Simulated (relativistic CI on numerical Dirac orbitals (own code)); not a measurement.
**Slater and spin-orbit integrals, Mt⁴⁰⁺**

Computed by Dirac-Coulomb-Breit CI, separate exchange-only KLI orbitals for each configuration, a model potential for QED, unscaled Slater integrals (own radial code, finite nucleus).

Slater integrals F^k, G^k are unscaled and averaged over j, outside the closed core [Kr] 4d10 4f14; ζ comes from projecting the Hamiltonian with its Breit term on Σ l·s of the shell.

- 5s²5p⁶5d: ζ(5d) = 113960 cm⁻¹; <r>(5d) = 0.5377, <r^2>(5d) = 0.3256 (bohr units).
- 5s²5p⁶5f: ζ(5f) = 21321 cm⁻¹; <r>(5f) = 0.5596, <r^2>(5f) = 0.3553 (bohr units).
- 5s²5p⁵5d²: ζ(5p) = 1.1445e+06, F^2(5d,5d) = 191840, F^4(5d,5d) = 133160, F^2(5p,5d) = 197060, G^1(5p,5d) = 241710, G^3(5p,5d) = 154980, ζ(5d) = 114310 cm⁻¹; <r>(5p) = 0.4977, <r^2>(5p) = 0.2782, <r>(5d) = 0.5375, <r^2>(5d) = 0.3252 (bohr units).

Problem. Give the Racah parameters of the d shell in 5s²5p⁵5d².

Solution. B = F²/49 − 5F⁴/441 = 2405 cm⁻¹ and C = 35F⁴/441 = 10568 cm⁻¹.

Averages of the first 10 configurations, taken without configuration mixing, which lowers the lowest level and can move excited configurations by several eV; other configurations of the list can lie among them:

| Configuration | Parity | States | Average energy above the lowest level (eV) |
| --- | --- | --- | --- |
| 5s²5p⁶5d | even | 10 | 22.6 |
| 5s²5p⁶5f | odd | 14 | 245.1 |
| 5s²5p⁵5d² | odd | 270 | 274.9 |
| 5s²5p⁶5g | even | 18 | 443.5 |
| 5s²5p⁵5d5f | even | 840 | 495.5 |
| 5s²5p⁶6s | even | 2 | 313.3 |
| 5s5p⁶5d² | even | 90 | 531.9 |
| 5s²5p⁵5d5g | odd | 1080 | 694.1 |
| 5s²5p⁶6p | odd | 6 | 429.4 |
| 5s5p⁶5d5f | odd | 280 | 753.0 |

The calculation behind this took 1.5 s (wall time) on one thread of Intel Xeon 6975P-C (Granite Rapids). The host was shared with other jobs, which can slow a run.
